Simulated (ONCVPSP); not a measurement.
Building the ONCV potential for Es (LDA (Perdew-Wang 92), scalar-relativistic).

ONCVPSP 4.0.1 was run on this input:

```
# ATOM AND REFERENCE CONFIGURATION
# atsym  z   nc   nv     iexc    psfile
  Es 99.00   14    4  -001012      upf
#
#   n    l    f
    1    0    2.00
    2    0    2.00
    2    1    6.00
    3    0    2.00
    3    1    6.00
    3    2   10.00
    4    0    2.00
    4    1    6.00
    4    2   10.00
    4    3   14.00
    5    0    2.00
    5    1    6.00
    5    2   10.00
    5    3   10.00
    6    0    2.00
    6    1    6.00
    6    2    1.00
    7    0    2.00
#
# PSEUDOPOTENTIAL AND OPTIMIZATION
# lmax
    2
#
#   l,   rc,      ep,       ncon, nbas, qcut
    0    2.35    0.00    3    7    5.60
    1    1.70    0.00    4    8    5.30
    2    2.85    0.00    5    8    3.60
#
# LOCAL POTENTIAL
# lloc, lpopt,  rc(5),   dvloc0
    4    3    1.35    0.00
#
# VANDERBILT-KLEINMAN-BYLANDER PROJECTORs
# l, nproj, debl
    0    2    3.70
    1    2    2.30
    2    1    3.90
#
# MODEL CORE CHARGE
# icmod, fcfact, rcfact
    1    0.55    0.00
#
# LOG DERIVATIVE ANALYSIS
# epsh1, epsh2, depsh
   -4.00    5.00    0.02
#
# OUTPUT GRID
# rlmax, drl
    6.00    0.01
#
# TEST CONFIGURATIONS
# ncnf
    4
# nvcnf
#   n    l    f
    4
    6    0    2.00
    6    1    6.00
    6    2    1.00
    7    0    1.00
#
    4
    6    0    2.00
    6    1    6.00
    6    2    1.00
    7    0    0.00
#
    4
    6    0    2.00
    6    1    6.00
    6    2    0.00
    7    0    0.00
#
    4
    6    0    1.00
    6    1    6.00
    6    2    1.00
    7    0    2.00
#
```

Command:

```bash
oncvpsp.x < Es.dat > Es.out
```

The program printed (shortened: citation, most of the input echo, consistency checks and plot data are left out):

```
ONCVPSP  (Optimized Norm-Conservinng Vanderbilt PSeudopotential)
scalar-relativistic version 4.0.1

#   n    l    f        energy (Ha)
    1    0    2.00    -5.1184328E+03
    2    0    2.00    -9.8512178E+02
    2    1    6.00    -7.9385554E+02
    3    0    2.00    -2.5453555E+02
    3    1    6.00    -2.0240950E+02
    3    2   10.00    -1.6258461E+02
    4    0    2.00    -6.7637694E+01
    4    1    6.00    -5.0686004E+01
    4    2   10.00    -3.5530829E+01
    4    3   14.00    -2.0094706E+01
    5    0    2.00    -1.5640999E+01
    5    1    6.00    -1.0205397E+01
    5    2   10.00    -5.0311557E+00
    5    3   10.00    -3.3592822E-01
    6    0    2.00    -2.2947525E+00
    6    1    6.00    -1.0227602E+00
    6    2    1.00    -6.9216414E-02
    7    0    2.00    -1.8235914E-01

Reference configufation results
  iterations    30
  all-electron total energy (Ha)   -3.38144271D+04

Begin loop to  construct optimized pseudo wave functions
and semi-local pseudopoentials for all angular momenta

Calculating optimized projector #   1

 for l=   0

    Fraction of norm inside rc  0.986639
    Optimizing pswf for qcut=   5.60 a_B^-1,  ecut=  15.69 Ha
    Residual kinetic energy error=  3.81D-07 Ha

    Energy error per electron        Cutoff
         Ha          eV             Ha
         0.01000     0.27211        3.79
         0.00100     0.02721        9.00
         0.00010     0.00272       11.42
         0.00001     0.00027       13.23

Calculating optimized projector #   2

 for l=   0

    Fraction of norm inside rc  0.129790
    Optimizing pswf for qcut=   5.60 a_B^-1,  ecut=  15.69 Ha
    Residual kinetic energy error=  6.87D-07 Ha

    Energy error per electron        Cutoff
         Ha          eV             Ha
         0.01000     0.27211        3.00
         0.00100     0.02721        8.90
         0.00010     0.00272       11.68
         0.00001     0.00027       13.60

   Wellstate for l =  1  n =  8
     eigenvalue =   1.2772
     asymptotic potential =   1.7772
     half-point radius =  4.4399

Calculating optimized projector #   1

 for l=   1

    Fraction of norm inside rc  0.621957
    Optimizing pswf for qcut=   5.31 a_B^-1,  ecut=  14.07 Ha
    Residual kinetic energy error=  2.20D-03 Ha

    Energy error per electron        Cutoff
         Ha          eV             Ha
         0.01000     0.27211       10.76
         0.00100     0.02721       22.92
         0.00010     0.00272       66.54
         0.00001     0.00027       77.43

Calculating optimized projector #   2

 for l=   1

    Fraction of norm inside rc  0.067979
    Optimizing pswf for qcut=   5.31 a_B^-1,  ecut=  14.07 Ha
    Residual kinetic energy error=  1.64D-03 Ha

    Energy error per electron        Cutoff
         Ha          eV             Ha
         0.01000     0.27211        9.55
         0.00100     0.02721       15.07
         0.00010     0.00272       36.79
         0.00001     0.00027       67.82

Calculating optimized projector #   1

 for l=   2

    Fraction of norm inside rc  0.503964
    Optimizing pswf for qcut=   3.60 a_B^-1,  ecut=   6.47 Ha
    Residual kinetic energy error=  5.20D-04 Ha

    Energy error per electron        Cutoff
         Ha          eV             Ha
         0.01000     0.27211        4.36
         0.00100     0.02721        6.02
         0.00010     0.00272       11.04
         0.00001     0.00027       22.71

Construct Vanderbilt / Kleinmman-Bylander projectors

B matrix Hermiticity error, ll=   0
   1   2    2.6162E-04

  Orthonormal projector coefficients  8.0926E+00  1.5117E+00

B matrix Hermiticity error, ll=   1
   1   2   -2.8818E-04

  Orthonormal projector coefficients  9.0717E+00  1.8420E+00

Model core correction analysis
  based on d2Exc/dn_idn_j

d2excae - all-electron derivatives

   -1.970327D-02   -1.596989D-02   -4.216027D-03   -1.500897D-03
   -1.596984D-02   -1.788008D-02   -7.848569D-03   -3.122558D-03
   -4.216021D-03   -7.848549D-03   -7.261669D-03   -4.706716D-03
   -1.500886D-03   -3.122492D-03   -4.706735D-03   -3.974378D-03

d2excps - pseudofunction derivatives with no core correction

   -5.361893D-02   -2.839120D-02   -6.326317D-03   -4.157239D-03
   -2.839317D-02   -2.892815D-02   -1.090124D-02   -4.227436D-03
   -6.326581D-03   -1.090144D-02   -8.905511D-03   -5.525839D-03
   -4.158426D-03   -4.227387D-03   -5.525897D-03   -4.747948D-03

rms 2nd derivative error    1.009241E-02

Polynomial model core charge

d2excps - pseudofunction derivatives with core correction

   -2.248313D-02   -1.569172D-02   -4.207823D-03   -1.870248D-03
   -1.569164D-02   -1.884962D-02   -8.165100D-03   -3.152074D-03
   -4.207805D-03   -8.165086D-03   -7.345405D-03   -4.723335D-03
   -1.870242D-03   -3.152009D-03   -4.723354D-03   -4.007533D-03

rms 2nd derivative error    7.626503E-04

Pseudoatom total energy  -38.698474

Diagnostic tests using Vanderbilt-Kleinman-Bylander pseudopotentials
  1 or more projectors used as specified by nproj input data

   l    rcore       rmatch      e in        delta e   norm test  slope test

   0   2.3557475   2.4272731  -2.2947525   0.0000020   1.0002017   1.0001850
   0   2.3557475   2.4272731  -0.1823591   0.0000033   1.0000370   1.0000010

   1   1.7054452   1.7572263  -1.0227602  -0.0000084   1.0001199   1.0001393
   1   1.7054452   1.7572263   1.2772398   0.0000054   1.0004698   1.0004698

   2   2.8527527   2.9393684  -0.0692164   0.0000001   1.0000007   1.0000015

 Testing for bound ghosts
   n   l    E NL Schr. Eq   E Basis Diag.   E Cutoff

   1   0       -2.294751       -2.294748     34.57
   2   0       -0.182356       -0.171764     34.57

   2   1       -1.022769       -1.022506    103.94

   3   2       -0.069216       -0.066712     31.65

 Testing for highly-localized positive-energy ghosts
       l    <radius>/rc     E Basis Diag.   E Cutoff

       0        0.442272        1.655767     34.57  WARNING - GHOST(+)

       1        0.805711        6.833639    103.94  WARNING - GHOST(+)

Test configuration 0

   n   l     f        eae           eps        diff
   1   0  2.0000-5118.43279517
   2   0  2.0000 -985.12177926
   2   1  6.0000 -793.85553926
   3   0  2.0000 -254.53554842
   3   1  6.0000 -202.40949734
   3   2 10.0000 -162.58461227
   4   0  2.0000  -67.63769429
   4   1  6.0000  -50.68600351
   4   2 10.0000  -35.53082851
   4   3 14.0000  -20.09470562
   5   0  2.0000  -15.64099900
   5   1  6.0000  -10.20539700
   5   2 10.0000   -5.03115566
   5   3 10.0000   -0.33592822
   6   0  2.0000   -2.29475254   -2.29475057    1.98D-06
   6   1  6.0000   -1.02276019   -1.02276857   -8.38D-06
   6   2  1.0000   -0.06921641   -0.06921630    1.18D-07
   7   0  2.0000   -0.18235914   -0.18235580    3.34D-06

    Total energies and differences
      AE_ref= -3.38144271D+04  AE_tst= -3.38144271D+04  dif=  0.00D+00
      PS_ref= -3.86984736D+01  PS_tst= -3.86984736D+01  dif= -1.42D-14
      PSP excitation error=  1.42D-14

Test configuration 1

   n   l     f        eae           eps        diff
   1   0  2.0000-5118.68131756
   2   0  2.0000 -985.36925179
   2   1  6.0000 -794.10301068
   3   0  2.0000 -254.78267570
   3   1  6.0000 -202.65662292
   3   2 10.0000 -162.83170485
   4   0  2.0000  -67.88492247
   4   1  6.0000  -50.93323941
   4   2 10.0000  -35.77804820
   4   3 14.0000  -20.34188767
   5   0  2.0000  -15.88817615
   5   1  6.0000  -10.45261737
   5   2 10.0000   -5.27842769
   5   3 10.0000   -0.58303110
   6   0  2.0000   -2.54239615   -2.54786933   -5.47D-03
   6   1  6.0000   -1.26965557   -1.27246426   -2.81D-03
   6   2  1.0000   -0.29196146   -0.29294834   -9.87D-04
   7   0  1.0000   -0.39089844   -0.39169044   -7.92D-04

    Total energies and differences
      AE_ref= -3.38144271D+04  AE_tst= -3.38141431D+04  dif=  2.84D-01
      PS_ref= -3.86984736D+01  PS_tst= -3.84139939D+01  dif=  2.84D-01
      PSP excitation error= -4.70D-04

Test configuration 2

   n   l     f        eae           eps        diff
   1   0  2.0000-5118.97031422
   2   0  2.0000 -985.65670461
   2   1  6.0000 -794.39046316
   3   0  2.0000 -255.06937587
   3   1  6.0000 -202.94331566
   3   2 10.0000 -163.11837771
   4   0  2.0000  -68.17175289
   4   1  6.0000  -51.22008119
   4   2 10.0000  -36.06486751
   4   3 14.0000  -20.62862839
   5   0  2.0000  -16.17489783
   5   1  6.0000  -10.73942443
   5   2 10.0000   -5.56536680
   5   3 10.0000   -0.86944727
   6   0  2.0000   -2.82982468   -2.84573224   -1.59D-02
   6   1  6.0000   -1.55477301   -1.56353587   -8.76D-03
   6   2  1.0000   -0.54658092   -0.55059194   -4.01D-03

    Total energies and differences
      AE_ref= -3.38144271D+04  AE_tst= -3.38136390D+04  dif=  7.88D-01
      PS_ref= -3.86984736D+01  PS_tst= -3.79077209D+01  dif=  7.91D-01
      PSP excitation error= -2.62D-03

Test configuration 3

psatom: WARNING lschvkbb convergence error n,l,iter=   3   2   3
ea(ii),et,emin,emax -6.921630E-02 -7.613793E-02 -7.613793E-02 -7.613793E-02
run_config: WARNING for fully non-local PS atom, stg. 1
 WARNING no output for configuration 4

Test configuration 4

   n   l     f        eae           eps        diff
   1   0  2.0000-5118.91353884
   2   0  2.0000 -985.58923020
   2   1  6.0000 -794.32305248
   3   0  2.0000 -254.99424249
   3   1  6.0000 -202.86810931
   3   2 10.0000 -163.04328233
   4   0  2.0000  -68.09770882
   4   1  6.0000  -51.14616454
   4   2 10.0000  -35.99081486
   4   3 14.0000  -20.55375395
   5   0  2.0000  -16.09963665
   5   1  6.0000  -10.66429543
   5   2 10.0000   -5.48901083
   5   3 10.0000   -0.77419302
   6   0  1.0000   -2.72463735   -2.80742205   -8.28D-02
   6   1  6.0000   -1.41971472   -1.45350235   -3.38D-02
   6   2  1.0000   -0.37016057   -0.37808213   -7.92D-03
   7   0  2.0000   -0.43815082   -0.44503063   -6.88D-03

    Total energies and differences
      AE_ref= -3.38144271D+04  AE_tst= -3.38119272D+04  dif=  2.50D+00
      PS_ref= -3.86984736D+01  PS_tst= -3.61547762D+01  dif=  2.54D+00
      PSP excitation error= -4.38D-02
```

The run took about 6 s on one core of a shared server CPU.
